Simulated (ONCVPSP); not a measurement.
Pseudopotential generation for iridium: ONCV, PBE, scalar-relativistic.

iridium, optimised norm-conserving Vanderbilt (ONCV), made with ONCVPSP 4.0.1 (PBE, scalar-relativistic). Core [Xe] 4f14, reference 5d7 6s1.5 (charge +0.5). Waves: 6s: rc 1.80 bohr, ncon 4, nbas 8, qcut 3.4 1/bohr, local; p scattering state at 0.16 Ha: rc 1.80 bohr, ncon 4, nbas 9, qcut 4.4 1/bohr, 3 projectors, debl 1.1 Ha; 5d: rc 2.00 bohr, ncon 4, nbas 8, qcut 7.2 1/bohr, 2 projectors, debl 1.4 Ha. Local part: the s channel. Core correction: Teter function, fcfact 4.25, rcfact 1.65.

All-electron outer shells of the reference configuration (PBE, scalar-relativistic, ld1.x):

| shell | level (eV) | outermost node (bohr) | outermost maximum (bohr) |
| --- | --- | --- | --- |
| 5p | -58.73 | 0.54 | 1.01 |
| 5d | -11.11 | 0.59 | 1.29 |
| 6s | -9.85 | 1.17 | 2.35 |

Question: Is a potential produced?

Answer: No. ONCVPSP 4.0.1 stopped with "optimize: ERROR ps0norm > uunorm, code will stop": the continuity conditions at rc already need more norm inside rc than the all-electron wave has, so norm conservation cannot be met. It happened in the s channel.

The ONCVPSP run behind this lasted 0.28 s of wall time on one thread (processor not recorded).
